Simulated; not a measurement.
Relaxation of [GeH3]− (start shape: trigonal planar). Method: frozen-core CCSD(T)/def2-TZVPD, restricted as run.

Input:
```yaml
crystal:
  periodic: [false, false, false]
  atoms:
    - { symbol: Ge, position_ang: [0.0, 0.0, 0.0] }
    - { symbol: H, position_ang: [1.5504, 0.0, 0.0] }
    - { symbol: H, position_ang: [-0.7752, 1.3427, 0.0] }
    - { symbol: H, position_ang: [-0.7752, -1.3427, 0.0] }
basis:
  gaussian: { orbitals: def2-TZVPD }
correlation:
  method: ccsd_t
scf:
  omitted_lower_state_checks: [cluster_reference, increment]
total_charge: -1
magnetization:
  spin_polarized: false
relax:
  f_tol: 0.004
  max_steps: 150
  escape_saddle: false
```

Output:

```
[...]
cycle  11  -8.16671732 eV  change   -1.1e-6 eV  update   6.3e-7  0.12 s
perturbative tasks: 0 of 1200
perturbative tasks: 60 of 1200
perturbative tasks: 120 of 1200
perturbative tasks: 180 of 1200
perturbative tasks: 240 of 1200
perturbative tasks: 300 of 1200
perturbative tasks: 360 of 1200
perturbative tasks: 420 of 1200
perturbative tasks: 480 of 1200
perturbative tasks: 540 of 1200
perturbative tasks: 600 of 1200
perturbative tasks: 660 of 1200
perturbative tasks: 720 of 1200
perturbative tasks: 780 of 1200
perturbative tasks: 840 of 1200
perturbative tasks: 900 of 1200
perturbative tasks: 960 of 1200
perturbative tasks: 1020 of 1200
perturbative tasks: 1080 of 1200
perturbative tasks: 1140 of 1200
perturbative correction -0.29679695 eV, -0.0109070866 hartree
the calculation of the forces begins
relax step   1: F+E_penalty+E_count = -56527.03901597 eV  Δ(F+E_penalty+E_count) = +0.000e0 eV  max|allowed force component| = 3.409e-1 eV/Å  Δτ_max = 0.0000 Å  (51 SCF iters, accepted)
these checks for a lower state are left out or cut short: starts, cluster_reference, orbital_swaps, neighbouring_geometries, increment
integrals: 0.06 GiB planned
646 factors; integrals over basis functions are off by at most 3.7e-4 eV
mean field: 0.16 GiB planned
mean field evaluation 16: about -56518.5876 eV, gradient 1.1e0 eV
mean field -56518.58946214 eV, -2077.0198530576 hartree, gradient 5.7e-6 eV, S^2 0.000000; 0 other end points of the search recorded, 0 dependent functions left out
9 core orbitals not correlated
reference -56518.58946214 eV, -2077.0198530576 hartree; 9, 9 occupied and 63, 63 virtual orbitals, 646 factors
densities: 0.25 GiB planned
second order -7.70366110 eV of doubles, -0.00000000 eV of singles
coupled cluster: 0.19 GiB planned
cycle   1  -7.82715955 eV  change   -1.2e-1 eV  update   7.5e-2  0.15 s
cycle   2  -8.15039857 eV  change   -3.2e-1 eV  update   2.2e-2  0.14 s
cycle   3  -8.16627833 eV  change   -1.6e-2 eV  update   9.0e-3  0.12 s
cycle   4  -8.16561962 eV  change    6.6e-4 eV  update   2.2e-3  0.13 s
cycle   5  -8.16554190 eV  change    7.8e-5 eV  update   6.6e-4  0.14 s
cycle   6  -8.16519417 eV  change    3.5e-4 eV  update   2.2e-4  0.16 s
cycle   7  -8.16524321 eV  change   -4.9e-5 eV  update   6.3e-5  0.14 s
cycle   8  -8.16526272 eV  change   -2.0e-5 eV  update   2.1e-5  0.13 s
cycle   9  -8.16525800 eV  change    4.7e-6 eV  update   6.4e-6  0.14 s
cycle  10  -8.16525754 eV  change    4.6e-7 eV  update   2.0e-6  0.14 s
perturbative tasks: 0 of 1200
perturbative tasks: 60 of 1200
perturbative tasks: 120 of 1200
perturbative tasks: 180 of 1200
perturbative tasks: 240 of 1200
perturbative tasks: 300 of 1200
perturbative tasks: 360 of 1200
perturbative tasks: 420 of 1200
perturbative tasks: 480 of 1200
perturbative tasks: 540 of 1200
perturbative tasks: 600 of 1200
perturbative tasks: 660 of 1200
perturbative tasks: 720 of 1200
perturbative tasks: 780 of 1200
perturbative tasks: 840 of 1200
perturbative tasks: 900 of 1200
perturbative tasks: 960 of 1200
perturbative tasks: 1020 of 1200
perturbative tasks: 1080 of 1200
perturbative tasks: 1140 of 1200
perturbative correction -0.29490936 eV, -0.0108377190 hartree
the calculation of the forces begins
relax step   2: F+E_penalty+E_count = -56527.04962904 eV  Δ(F+E_penalty+E_count) = -1.061e-2 eV  max|allowed force component| = 3.981e-2 eV/Å  Δτ_max = 0.0184 Å  (36 SCF iters, accepted)
these checks for a lower state are left out or cut short: starts, cluster_reference, orbital_swaps, neighbouring_geometries, increment
integrals: 0.06 GiB planned
646 factors; integrals over basis functions are off by at most 3.7e-4 eV
mean field: 0.16 GiB planned
mean field -56518.58993505 eV, -2077.0198704370 hartree, gradient 2.9e-6 eV, S^2 0.000000; 0 other end points of the search recorded, 0 dependent functions left out
9 core orbitals not correlated
reference -56518.58993505 eV, -2077.0198704370 hartree; 9, 9 occupied and 63, 63 virtual orbitals, 646 factors
densities: 0.25 GiB planned
second order -7.70466740 eV of doubles, -0.00000000 eV of singles
coupled cluster: 0.19 GiB planned
cycle   1  -7.82743312 eV  change   -1.2e-1 eV  update   7.5e-2  0.15 s
cycle   2  -8.15033583 eV  change   -3.2e-1 eV  update   2.2e-2  0.12 s
cycle   3  -8.16619931 eV  change   -1.6e-2 eV  update   9.0e-3  0.12 s
cycle   4  -8.16551649 eV  change    6.8e-4 eV  update   2.1e-3  0.12 s
cycle   5  -8.16543690 eV  change    8.0e-5 eV  update   6.6e-4  0.12 s
cycle   6  -8.16509055 eV  change    3.5e-4 eV  update   2.2e-4  0.13 s
cycle   7  -8.16513904 eV  change   -4.8e-5 eV  update   6.2e-5  0.13 s
cycle   8  -8.16515868 eV  change   -2.0e-5 eV  update   2.1e-5  0.11 s
cycle   9  -8.16515390 eV  change    4.8e-6 eV  update   6.3e-6  0.12 s
cycle  10  -8.16515348 eV  change    4.2e-7 eV  update   1.9e-6  0.12 s
perturbative tasks: 0 of 1200
perturbative tasks: 60 of 1200
perturbative tasks: 120 of 1200
perturbative tasks: 180 of 1200
perturbative tasks: 240 of 1200
perturbative tasks: 300 of 1200
perturbative tasks: 360 of 1200
perturbative tasks: 420 of 1200
perturbative tasks: 480 of 1200
perturbative tasks: 540 of 1200
perturbative tasks: 600 of 1200
perturbative tasks: 660 of 1200
perturbative tasks: 720 of 1200
perturbative tasks: 780 of 1200
perturbative tasks: 840 of 1200
perturbative tasks: 900 of 1200
perturbative tasks: 960 of 1200
perturbative tasks: 1020 of 1200
perturbative tasks: 1080 of 1200
perturbative tasks: 1140 of 1200
perturbative correction -0.29467918 eV, -0.0108292602 hartree
the calculation of the forces begins
mean field evaluation 32: about -56518.5899 eV, gradient 2.9e-6 eV
relax step   3: F+E_penalty+E_count = -56527.04976771 eV  Δ(F+E_penalty+E_count) = -1.387e-4 eV  max|allowed force component| = 3.224e-4 eV/Å  Δτ_max = 0.0023 Å  (36 SCF iters, accepted)
these checks for a lower state are left out or cut short: cluster_reference, increment
integrals: 0.06 GiB planned
646 factors; integrals over basis functions are off by at most 3.7e-4 eV
mean field: 0.16 GiB planned
mean field -56518.58993505 eV, -2077.0198704370 hartree, gradient 2.9e-6 eV, S^2 0.000000; 1 other end points of the search recorded, 0 dependent functions left out
9 core orbitals not correlated
reference -56518.58993505 eV, -2077.0198704370 hartree; 9, 9 occupied and 63, 63 virtual orbitals, 646 factors
densities: 0.25 GiB planned
second order -7.70466740 eV of doubles, -0.00000000 eV of singles
coupled cluster: 0.19 GiB planned
cycle   1  -7.82743312 eV  change   -1.2e-1 eV  update   7.5e-2  0.13 s
cycle   2  -8.15033583 eV  change   -3.2e-1 eV  update   2.2e-2  0.12 s
cycle   3  -8.16619931 eV  change   -1.6e-2 eV  update   9.0e-3  0.12 s
cycle   4  -8.16551649 eV  change    6.8e-4 eV  update   2.1e-3  0.11 s
cycle   5  -8.16543690 eV  change    8.0e-5 eV  update   6.6e-4  0.12 s
cycle   6  -8.16509055 eV  change    3.5e-4 eV  update   2.2e-4  0.12 s
cycle   7  -8.16513905 eV  change   -4.8e-5 eV  update   6.2e-5  0.12 s
cycle   8  -8.16515867 eV  change   -2.0e-5 eV  update   2.1e-5  0.11 s
cycle   9  -8.16515390 eV  change    4.8e-6 eV  update   6.3e-6  0.11 s
cycle  10  -8.16515347 eV  change    4.3e-7 eV  update   1.9e-6  0.12 s
perturbative tasks: 0 of 1200
perturbative tasks: 60 of 1200
perturbative tasks: 120 of 1200
perturbative tasks: 180 of 1200
perturbative tasks: 240 of 1200
perturbative tasks: 300 of 1200
perturbative tasks: 360 of 1200
perturbative tasks: 420 of 1200
perturbative tasks: 480 of 1200
perturbative tasks: 540 of 1200
perturbative tasks: 600 of 1200
perturbative tasks: 660 of 1200
perturbative tasks: 720 of 1200
perturbative tasks: 780 of 1200
perturbative tasks: 840 of 1200
perturbative tasks: 900 of 1200
perturbative tasks: 960 of 1200
perturbative tasks: 1020 of 1200
perturbative tasks: 1080 of 1200
perturbative tasks: 1140 of 1200
perturbative correction -0.29467918 eV, -0.0108292603 hartree
the calculation of the forces begins
Total energy: -56527.04976771 eV, -2077.3307635528 hartree
Atom 0 at    -0.000000    -0.000000     0.000000 Å, force    -0.000004    -0.000000    -0.000000 eV/Å
Atom 1 at     1.529696     0.000000    -0.000000 Å, force     0.000322     0.000000     0.000000 eV/Å
Atom 2 at    -0.764848     1.324756    -0.000000 Å, force    -0.000159     0.000274     0.000000 eV/Å
Atom 3 at    -0.764848    -1.324756    -0.000000 Å, force    -0.000159    -0.000274    -0.000000 eV/Å
Dipole moment:    -0.000000    -0.000000     0.000000 e Å
Checks for a lower state left out: cluster_reference, increment
```

Vibrations at the relaxed geometry, end of the output:

```
perturbative tasks: 780 of 1200
perturbative tasks: 840 of 1200
perturbative tasks: 900 of 1200
perturbative tasks: 960 of 1200
perturbative tasks: 1020 of 1200
perturbative tasks: 1080 of 1200
perturbative tasks: 1140 of 1200
perturbative correction -0.29462928 eV, -0.0108274264 hartree
the calculation of the forces begins
WARN: phonons: modes at or below zero, which the zero-point energy, F, S and C_V leave out: 1, the lowest at -1016.97 cm⁻¹ …
Total energy: -56527.04976772 eV, -2077.3307635534 hartree
Atom 0 at    -0.000000     0.000000     0.000000 Å, force    -0.000005    -0.000000     0.000000 eV/Å
Atom 1 at     1.529696     0.000000     0.000000 Å, force     0.000323     0.000000    -0.000000 eV/Å
Atom 2 at    -0.764848     1.324756     0.000000 Å, force    -0.000159     0.000273    -0.000000 eV/Å
Atom 3 at    -0.764848    -1.324756     0.000000 Å, force    -0.000159    -0.000274    -0.000000 eV/Å
Dipole moment:    -0.000000    -0.000000    -0.000000 e Å
Vibrations: -1016.97 795.81 795.84 2158.73 2160.08 2160.08 cm⁻¹, zero-point energy 0.500309 eV
Checks for a lower state left out: cluster_reference, increment
```

Outcome: the intended bonds are there, in a shape that is trigonal planar; first-order saddle, 1017i cm⁻¹. The symmetry of the start probably held the run here. Following the imaginary mode down leads 1.54 eV lower, to a minimum (same bonds, pyramidal, angles summing to 279°; C3v). Bonds are judged by distance (1.2 times the sum of covalent radii, 1.32 for bridging hydrogen, 1.5 where pieces are held stiffly; atoms across a flat four-ring of two O, N, S or halogen bridges, and doubly bridged s-block atoms, are not joined).
